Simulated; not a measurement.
Coupled-cluster diagnostics for Al(SeMe2)Me3 (C5H15AlSe).

Geometry of the singlet (PBE-D4/def2-SVP):

Cartesian coordinates in Å:
```
Al -0.213 1.049 0.337
Se 1.388 -0.856 -0.581
C 0.285 -1.515 -2.061
C 0.958 -2.257 0.720
H -0.760 -1.629 -1.721
H 0.695 -2.471 -2.435
H 0.335 -0.747 -2.856
H -0.136 -2.294 0.878
H 1.345 -3.229 0.363
H 1.460 -1.973 1.663
C -1.988 0.139 0.262
H -2.748 0.795 0.746
H -2.037 -0.827 0.811
H -2.358 -0.042 -0.771
C 0.155 2.430 -1.049
H -0.444 3.346 -0.843
H -0.122 2.109 -2.077
H 1.219 2.752 -1.075
C 0.621 1.257 2.134
H 0.131 2.094 2.681
H 1.703 1.509 2.091
H 0.510 0.361 2.781
```

Correlated methods freeze 19 core orbitals; core or outer-core shells of Se are correlated, in sets that lack core-valence functions.

Q: Estimate the CCSD(T) correlation energy, the shares of MP2 and (T), T1 and the reference's ⟨S²⟩ for: charge 0, singlet, own geometry in def2-SVP; and the rough time on 2 threads of AMD EPYC 7R13 on a shared host and a share (18 GiB) of an NVIDIA H100 80GB HBM3.

A: 
```
                          state     basis  correlation (eV)  MP2 share (%)  (T) share (%)     T1  ⟨S²⟩ (pure)  wall time
charge 0, singlet, own geometry  def2-SVP           -32.080           89.4            2.8  0.008  0.00 (0.00)       16 s
```
Customary marks for T1 are 0.02 (closed shells), 0.045 (open shells) and about 0.05 (3d metals). T1 stays under 0.02 throughout.
